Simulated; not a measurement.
`C=[N][AlH][SiH3]` → `C[N]1[AlH][SiH2]1`  (isomerisation)

Isolated molecules relaxed with PBE0-D4/def2-TZVP; ΔE leaves out vibrations. CCSD(T)/CBS adds triple-zeta CCSD(T) − MP2 to the extrapolated MP2 energy (def2 sets, frozen cores). Each species was taken in one conformer, which may not be the lowest.

`C=[N][AlH][SiH3]`:

```xyz
10

C     2.456    0.098    0.591
N     1.336    0.503    0.237
Al   -0.259    1.026   -0.252
Si   -1.976   -0.713   -0.359
H     2.768    0.070    1.646
H     3.210   -0.257   -0.128
H    -0.435    2.566   -0.577
H    -3.119   -0.408    0.550
H    -2.543   -0.836   -1.734
H    -1.439   -2.048    0.026
```

`C[N]1[AlH][SiH2]1`:

```xyz
10

C    -0.213    0.821    1.161
N     0.004    0.219   -0.130
Al    0.235    0.400   -1.880
Si    0.173   -1.484   -0.573
H    -0.280    1.910    1.083
H     0.604    0.587    1.855
H    -1.142    0.463    1.620
H     0.300    1.605   -2.900
H    -1.021   -2.335   -0.281
H     1.340   -2.186    0.045
```

```csv
level,ΔE (kJ/mol)
HF/def2-SVP,25.4
CCSD/def2-TZVPP,-7.8
```

Task: What does CCSD(T)/CBS give? (Estimate.)

Result: Computed: -15.4 kJ/mol. The listed levels differ from it by 40.8, 7.6 kJ/mol.

Task: What do rigid-rotor, harmonic-oscillator terms from PBE0-D4/def2-TZVP frequencies (298.15 K, 1 bar) make of the CCSD(T)/CBS value? (Best estimate.)

Result: the program gave: ΔZPE = +15.5 kJ/mol, ΔH = -3.3 kJ/mol, ΔS = -35 J/(mol·K), ΔG = +7.1 kJ/mol. Modes under 50 cm⁻¹ make the entropy rough.

Largest T1 diagnostic among the species: 0.015.

Leaving LDA and LC-ωPBE aside and taking each functional with its dispersion term where it has one, the values, not all of them listed here, spread over 31.8 kJ/mol, from PBE-QIDH to BLYP-D4. LDA lies −29.3 kJ/mol from PBE without D4. From r2SCAN to r2SCAN0 (25 % exact exchange), in def2-TZVPP and without D4, ΔE moves by −4.7 kJ/mol. At CCSD(T), def2-SVP lies +17.2 kJ/mol from the extrapolated value and def2-TZVPP +4.2 kJ/mol.

CCSD(T)/CBS has its own doubt, a few kJ/mol and more with outer-core shells, so smaller differences from it don't rank the levels.

Wall times of runs on species here (10 atoms): BLYP-D4/def2-TZVPP single point (2 runs), 2.2 to 3 s each; LC-wPBE/def2-TZVPP single point (2 runs), 2.7 to 3.8 s each; CCSD(T)/def2-SVP single point (2 runs), 3.3 to 3.7 s each; CCSD(T)/def2-TZVPP single point (2 runs), 43 to 91 s each; PBE0-D4/def2-TZVP relaxation (2 runs), 38 s to 3.9 min each; PBE0-D4/def2-TZVP vibrational analysis (2 runs), 2.1 to 2.9 min each. They ran on 2 threads of Arm Neoverse V1 or Intel Xeon 6975P-C. The hosts were shared with other jobs. The program was a development build.
